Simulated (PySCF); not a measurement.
CCl$_{3}$ (SMILES Cl[C-](Cl)Cl), charge -1, singlet, geometry from GFN2-xTB. Base run: MP2/STO-3G (PySCF).

The PySCF input:
```python
from pyscf import gto, scf, mp

mol = gto.Mole()
mol.atom = '''
    C    -0.011093   -0.010052    0.658198
    Cl    0.000761    1.668324   -0.051984
    Cl    1.445327   -0.832289   -0.065826
    Cl   -1.442173   -0.832488   -0.114495
'''
mol.basis = 'sto-3g'
mol.charge = -1
mol.spin = 0
mol.verbose = 4
mol.build()

mf = scf.RHF(mol)
mf.kernel()

pt = mp.MP2(mf, frozen=16)
pt.kernel()
print('E(MP2) = %.10f' % pt.e_tot)
```

Variants of this job, named by their change:

| change | basis functions | E (Eh) | MP2 correlation (Eh) | SCF-reference HOMO (eV) | SCF-reference HOMO-LUMO gap (eV) |
|---|---|---|---|---|---|
| base | 32 | -1401.07973 | -0.05842 | -0.67 | 15.45 |
| basis = 3-21G | 48 | -1409.71306 | -0.21804 | -3.50 | 12.25 |
| basis = pcseg-0 | 48 | -1414.69441 | -0.21735 | -3.42 | 12.95 |
| basis = pcseg-1 | 68 | -1416.75221 | -0.53480 | -3.65 | 12.15 |
| basis = 6-31G* | 68 | -1416.77781 | -0.51408 | -3.34 | 12.36 |
| basis = def2-SVP | 68 | -1416.37621 | -0.53293 | -2.96 | 13.40 |
| basis = cc-pVDZ | 68 | -1416.88396 | -0.54341 | -3.26 | 12.68 |
| basis = cc-pV(D+d)Z | 83 | -1416.89790 | -0.55256 | -3.25 | 12.58 |
| basis = 6-311G** | 96 | -1416.91545 | -0.55574 | -3.63 | 12.04 |
| basis = def2-SVPD | 101 | -1416.47112 | -0.58848 | -3.63 | 9.79 |
| basis = aug-cc-pVDZ | 104 | -1416.95600 | -0.59623 | -3.64 | 9.04 |
| basis = 6-311++G** | 112 | -1416.92942 | -0.56231 | -3.65 | 9.43 |
| basis = pcseg-2 | 132 | -1417.08494 | -0.70392 | -3.50 | 12.37 |

Totals compare only among sets that treat the same electrons; sets with core potentials leave the core out.
